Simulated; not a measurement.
Reaction (ligand exchange at the Si–C bond): `C[SiH2]C[SiH2]F` + `BN` → `BN[SiH2]C` + `C[SiH2]F`

Computed with an electronic-structure code on PBE0-D4/def2-TZVP structures; ΔE is electronic, products minus reactants. CCSD(T)/CBS is the MP2 limit (def2-TZVPP, def2-QZVPP) plus CCSD(T) − MP2 in def2-TZVPP, frozen cores. This one scheme is used for every species. DFT in def2-TZVPP. One conformer a species, not always the lowest.

`C[SiH2]C[SiH2]F`:

Z-matrix (Å, degrees):
```
C
Si 1 1.867
H 1 1.092 2 110.7
H 1 1.092 2 110.8 3 -120.4
H 1 1.093 2 110.8 3 119.9
C 2 1.881 1 111.4 3 -59.2
H 2 1.490 1 110.1 3 179.8
H 2 1.491 1 110.3 3 61.4
Si 6 1.851 2 115.6 1 70.9
H 6 1.096 2 109.1 1 -53.3
H 6 1.097 2 108.3 1 -169.2
F 9 1.607 6 109.5 2 -52.0
H 9 1.484 6 110.9 2 66.1
H 9 1.485 6 112.4 2 -170.4
```

`BN`:

Z-matrix (Å, degrees):
```
B
N 1 1.385
H 1 1.197 2 119.0
H 1 1.197 2 119.0 3 -180.0
H 2 1.006 1 123.2 3 -0.0
H 2 1.006 1 123.2 3 180.0
```

`BN[SiH2]C`:

Cartesian coordinates in Å:
```
B -0.491 -1.405 1.625
N -0.592 -0.983 0.297
Si 0.612 -0.103 -0.619
C 0.118 1.675 -0.881
H -1.406 -1.986 2.137
H 0.515 -1.173 2.233
H -1.457 -1.198 -0.181
H 0.769 -0.766 -1.943
H 1.880 -0.198 0.143
H 0.874 2.199 -1.471
H -0.833 1.745 -1.415
H 0.011 2.192 0.075
```

`C[SiH2]F`:

Z-matrix (Å, degrees):
```
C
Si 1 1.853
H 1 1.094 2 110.1
H 1 1.092 2 111.0 3 -119.6
H 1 1.092 2 111.1 3 119.7
F 2 1.604 1 109.4 3 179.8
H 2 1.485 1 111.5 3 61.3
H 2 1.485 1 111.5 3 -61.7
```

| level | ΔE (kJ/mol) |
| --- | --- |
| r2SCAN-D4 | -35.2 |
| ωB97X-V | -36.1 |
| ωB97M-V | -35.5 |
| B2PLYP | -41.6 |
| r2SCAN | -36.2 |
| HF/def2-QZVPP | -52.6 |
| SCS-MP2/def2-QZVPP | -42.3 |
| CCSD/CBS(def2) | -40.0 |

Question: What does CCSD(T)/CBS give? (An estimate is asked.)

Answer: the program gave: -38.2 kJ/mol. The listed levels differ from it by 3.0, 2.1, 2.7, -3.4, 2.0, -14.4, -4.1, -1.8 kJ/mol.

Largest T1 diagnostic among the species: 0.012.

In def2-TZVPP, CCSD(T) changes the Hartree–Fock value by +13.7 kJ/mol (the triples alone add +1.8 kJ/mol) and MP2 changes it by +13.0 kJ/mol. The D4 term adds +5.2 kJ/mol with B3LYP and +3.1 kJ/mol with PBE0; it sums over pairs of atoms, weighted by their polarisabilities, and B3LYP, whose exchange is more repulsive, gets the larger term.

B3LYP here is the variant with VWN-RPA as its local correlation; programs differ in this.

CCSD(T)/CBS has its own doubt, a few kJ/mol and more with outer-core shells, so smaller differences from it don't rank the levels.

Wall times of runs on species here (6 to 14 atoms): CCSD(T)/def2-TZVPP single point (4 runs), 1.9 s to 15 min each on 2 to 4 threads, plus one NVIDIA H100 GPU for 2 of the runs; B97M-V/def2-TZVPP single point (3 runs), 1.8 to 14 s each on 2 threads; wB97X-V/def2-TZVPP single point (4 runs), 1.8 to 12 s each on 2 to 4 threads; wB97M-V/def2-TZVPP single point (4 runs), 2.2 to 18 s each on 2 to 4 threads; PBE0-D4/def2-TZVP relaxation (4 runs), 3.3 to 58 s each on 2 to 4 threads; PBE0-D4/def2-TZVP vibrational analysis (3 runs), 9 s to 3.8 min each on 2 threads. They ran on AMD EPYC 7R13 or Arm Neoverse V1 (where recorded). Some hosts and some GPUs were shared with other jobs. The program was a development build.
